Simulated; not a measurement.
Ionisation of neutral bohrium, [Rn] 5f14 6d5 7s2, to [Rn] 5f14 6d4 7s2 as the strength of local exchange is varied. Calculated with a radial shooting solver on a logarithmic mesh with Libxc functionals: scalar-relativistic Kohn-Sham, Slater X-alpha exchange (alpha = 2/3 is LDA exchange), no correlation, spin-polarised, spherical densities, finite nucleus; open shells are filled with parallel spins first (spin-orbit coupling, left out, can overturn this in heavy ions); Fermi nuclear charge, rms radius 5.97 fm (estimated from 0.836 A^(1/3) + 0.57 fm).

alpha = 0.604: E(Bh) (hartree) -41392.2080; exchange (hartree) -537.5893; IE (eV) 7.903; -e of the level emptied (eV) 3.903 (6d); <r> of it (bohr) 2.244
alpha = 0.667: E(Bh) (hartree) -41448.9621; exchange (hartree) -594.5234; IE (eV) 8.706; -e of the level emptied (eV) 4.603 (6d); <r> of it (bohr) 2.197
alpha = 0.812: E(Bh) (hartree) -41579.8995; exchange (hartree) -726.1768; IE (eV) 10.677; -e of the level emptied (eV) 6.356 (6d); <r> of it (bohr) 2.102
alpha = 0.933: E(Bh) (hartree) -41689.4979; exchange (hartree) -836.6939; IE (eV) 12.446; -e of the level emptied (eV) 7.962 (6d); <r> of it (bohr) 2.033
alpha = 1.023: E(Bh) (hartree) -41771.2138; exchange (hartree) -919.2823; IE (eV) 13.834; -e of the level emptied (eV) 9.236 (6d); <r> of it (bohr) 1.987
alpha = 1.047: E(Bh) (hartree) -41793.0330; exchange (hartree) -941.3614; IE (eV) 14.214; -e of the level emptied (eV) 9.587 (6d); <r> of it (bohr) 1.975

NIST Atomic Spectra Database: 7.7 +/- 0.5 eV (semi-empirical). The central value is not met in this range of alpha. Open shells are spherical and high-spin; term and fine-structure splittings are not resolved. Spin-orbit splitting is averaged out at the scalar-relativistic level.

Run times: 12 timed runs behind this took 0.37 to 0.39 s of wall time each (median 0.38 s), on one thread (processor not recorded).
